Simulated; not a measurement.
The numbers below are computed, except where a source is named.
Ra XII, configuration [Xe] 4f14 5d(3/2: 3, 5/2: 6).

Level of theory: Dirac Kohn-Sham, BLYP, spin-unpolarised, spherical densities, finite nucleus; Fermi nuclear charge, rms radius 5.7211 fm (a radial shooting solver on a logarithmic mesh with Libxc functionals).

Energy parts (eV):
part                       energy
total                  -680498.75
kinetic                 814352.34
electron-nucleus      -1727140.34
Hartree                 244187.47
exchange-correlation    -11898.22

Orbitals (lengths in bohr, moments of r in powers of bohr; <r^-3> diverges for s and p1/2; r(max) is where P^2 peaks; r(90%) holds 90 % of the orbital's charge):
orbital,occ.,eigenvalue (eV),<r^-3>,r(max),r(90%)
1s1/2,2,-104074.1,-,0.008784,0.0269
2s1/2,2,-19241.71,-,0.05190,0.0953
2p1/2,2,-18548.03,-,0.03742,0.0829
2p3/2,4,-15472.00,30090,0.04585,0.0957
3s1/2,2,-4893.236,-,0.1462,0.232
3p1/2,2,-4575.039,-,0.1356,0.224
3p3/2,4,-3874.782,7322,0.1525,0.248
3d3/2,4,-3357.099,1297,0.1177,0.223
3d5/2,6,-3211.831,1023,0.1222,0.229
4s1/2,2,-1320.590,-,0.3264,0.492
4p1/2,2,-1178.635,-,0.3228,0.497
4p3/2,4,-1000.113,1882,0.3560,0.547
4d3/2,4,-770.1316,309.1,0.3448,0.560
4d5/2,6,-736.9263,237.7,0.3545,0.576
4f5/2,6,-435.8200,56.60,0.3055,0.599
4f7/2,8,-427.5393,53.26,0.3098,0.607
5s1/2,2,-397.0904,-,0.6872,1.03
5p1/2,2,-343.5956,-,0.7103,1.08
5p3/2,4,-303.0096,428.6,0.7807,1.18
5d3/2,3,-223.4589,58.46,0.8523,1.35
5d5/2,6,-217.2549,44.79,0.8751,1.38

The highest occupied level is 5d5/2 at -217.25 eV. The electron density at the nucleus is 4.434e+06 e/bohr^3. The density falls to 0.001 e/bohr^3 at r = 2.24 bohr. Summed over all electrons, <r^2> = 20.60 bohr^2, which gives a Langevin (diamagnetic) susceptibility term of -16.3 x 10^-6 cm^3/mol.

Time and hardware: the run behind this needed 0.12 s of wall time on one thread (processor not recorded).
